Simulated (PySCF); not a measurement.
Highest occupied level (eV) of eight silicon and germanium compounds: PBE beside PBE0, computed with PySCF for isolated molecules in the bases named; differences from unrounded values. The eight are the first of their class met in an unordered collection, after screening for sound electronic states; none was chosen by its value. Each molecule has one DFT geometry for both levels.

```json
[
 {"molecule": "C₂H₅ClF₂Si, SMILES CC(F)(F)[SiH2]Cl", "basis": "def2-TZVP", "PBE0": "-8.56"},
 {"molecule": "C3H4F2Si, SMILES C#CC(F)(F)[SiH3]", "basis": "def2-TZVP", "PBE0": "-8.38"},
 {"molecule": "CH₉ClOSi₃, SMILES [Si@@H](OC)([SiH3])[SiH2]Cl", "basis": "def2-TZVP", "PBE0": "-7.40"},
 {"molecule": "Cl2H5NSi2, SMILES N[SiH2][SiH](Cl)Cl", "basis": "def2-TZVP", "PBE0": "-7.37"},
 {"molecule": "Si(AsH2)(F)(OH)2 (AsFH4O2Si), SMILES O[Si](F)([AsH2])O", "basis": "def2-TZVP", "PBE0": "-7.80"},
 {"molecule": "C5H12Si, SMILES CCC/C=C\\[SiH3]", "basis": "def2-TZVP", "PBE0": "-7.43"},
 {"molecule": "C₂H₁₁NSi₃, SMILES [SiH3]N1[C@@H]([SiH2]C1)[SiH3]", "basis": "def2-TZVP", "PBE0": "-6.43"},
 {"molecule": "C4H5FSi, SMILES C#C/C(F)=C/[SiH3]", "basis": "def2-TZVP", "PBE0": "-7.43"}
]
```

Q: Estimate the PBE values and say how PBE differs from PBE0 over the set. (The exact figures need the calculation; the answer reports its results.)

A: 
```tsv
molecule	PBE	difference
C₂H₅ClF₂Si, SMILES CC(F)(F)[SiH2]Cl	-7.08	1.48
C3H4F2Si, SMILES C#CC(F)(F)[SiH3]	-7.10	1.28
CH₉ClOSi₃, SMILES [Si@@H](OC)([SiH3])[SiH2]Cl	-6.21	1.20
Cl2H5NSi2, SMILES N[SiH2][SiH](Cl)Cl	-6.11	1.26
Si(AsH2)(F)(OH)2 (AsFH4O2Si), SMILES O[Si](F)([AsH2])O	-6.68	1.13
C5H12Si, SMILES CCC/C=C\[SiH3]	-6.34	1.08
C₂H₁₁NSi₃, SMILES [SiH3]N1[C@@H]([SiH2]C1)[SiH3]	-5.18	1.25
C4H5FSi, SMILES C#C/C(F)=C/[SiH3]	-6.34	1.08
```
PBE lies below PBE0 in 0 and above it in 8 of the eight; the mean signed difference is 1.22 and the largest 1.48 eV.
